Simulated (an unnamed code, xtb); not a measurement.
Isomers of C3H4F4 in order of energy

6 gas-phase structures of C3H4F4, from a drawn sample of its isomers (lower ones may exist). Each was relaxed with GFN2-xTB; where two conformers were screened, the lower at r2SCAN-D4/def2-SVP is listed:

A. `CC(F)(F)C(F)F`, a singlet
B. `FC[C@H](F)C(F)F`, a singlet
C. `FC(F)CC(F)F`, a singlet
D. `FCC(F)(F)CF`, a singlet
E. `C[C@H](F)C(F)(F)F`, a singlet
F. `FCCC(F)(F)F`, a singlet

Problem. Estimate their order in r2SCAN-D4/def2-SVP energy at these geometries, lowest first.

Solution. Calculated order at r2SCAN-D4/def2-SVP: E (0.0), F (1.5), A (4.2), C (7.1), D (18.5), B (21.6) kcal/mol.

Energies above the lowest of each column, in kcal/mol; the last columns are at PBE0-D4/def2-SVP geometries and were run for some of them only (a dash: not run or not comparable):

```csv
structure,GFN2-xTB,HF/STO-3G,r2SCAN-D4/def2-SVP,PBE0-D4/def2-SVP,CCSD(T)/def2-SVP + ΔMP2/def2-TZVPP
E,3.1,0.0,0.0,0.0,0.0
F,0.0,0.1,1.5,0.8,0.6
A,5.3,6.0,4.2,4.3,3.3
C,3.4,7.2,7.1,–,–
D,11.0,16.3,18.5,–,–
B,11.3,17.8,21.6,19.8,16.3
```

CCSD(T)/def2-SVP + ΔMP2/def2-TZVPP has E and F within 1 kcal/mol of each other at the bottom, and every level picks one of them. Flexible structures stand in one conformer each, not always the lowest. Frequencies (GFN2-xTB) were run for A, B, E, F alone. The ΔMP2 step shifts differences by up to 3.2 kcal/mol, which makes them less sure. ΔMP2 is the change of the MP2 energy from the smaller to the larger basis.

Over these structures GFN2-xTB departs from r2SCAN-D4/def2-SVP by 4.1 kcal/mol on average once a common shift is removed. The r2SCAN-D4/def2-SVP energy: about 2.6 s on a shared host (unnamed code).

Hardware used for the timed runs behind this: 2 threads of Arm Neoverse V2. The machines were shared, and the unnamed code was a development build.
